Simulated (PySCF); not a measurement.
C4H10O, charge +1, doublet, geometry from GFN2-xTB (a state made from the parent by changing its charge; the spin is typed, not shown lowest). Base run: MP2/6-31G* (PySCF).

Input for PySCF:
```python
from pyscf import gto, scf, mp

mol = gto.M(
    atom='''
C    -2.35982969   -0.03023635    0.13916635
C    -0.97011987    0.00027248   -0.40685575
C     0.09692071   -0.53950406    0.56070054
C     1.45683769   -0.39082859   -0.09074227
O     1.77147372    0.95186914   -0.13961120
H    -2.76897938   -1.04563552    0.20110872
H    -3.03834302    0.48591634   -0.54588573
H    -2.40990028    0.39659707    1.13937189
H    -0.62619785    1.03693804   -0.58850743
H    -0.93117855   -0.49041316   -1.38693177
H     0.07997256    0.02408467    1.49361956
H    -0.12117966   -1.58875650    0.77466880
H     1.48827799   -0.85532211   -1.09316915
H     2.20739124   -0.94983897    0.50690880
H     2.60549408    1.13325596   -0.59790727
''',
    basis='6-31g*',
    charge=1,
    spin=1,
    verbose=4,
)

mf = scf.UHF(mol)
mf.kernel()

pt = mp.MP2(mf)
pt.kernel()
print('E(MP2) = %.10f' % pt.e_tot)
```

Each row names what was changed in the base input (with any setting that the change needs).

```csv
change,ΔE vs base (eV),SCF-reference <S^2>,SCF cycles,outcome
base,0.00,0.766,29,converged
charge = 1; multiplicity = 4,9.46,3.771,25,converged
charge = 2; multiplicity = 1,15.60,0.000,20,converged
charge = 3; multiplicity = 2,-,-,50,not converged
charge = 2; multiplicity = 3,15.91,2.028,35,converged
charge = 1; multiplicity = 6,-,-,50,not converged
charge = 0; multiplicity = 1,-10.20,0.000,9,converged
```

Open shells are given as the SCF converged; they aren't shown to be the lowest states, and a large step between rows can be another state.

All states are at the same geometry, so the differences are vertical. Another spin state of an ion may lie lower. Anions depend strongly on diffuse functions, and one that lies above the neutral species isn't bound at this level. A row whose <S^2> is well above S(S+1) is a mixture of spin states.
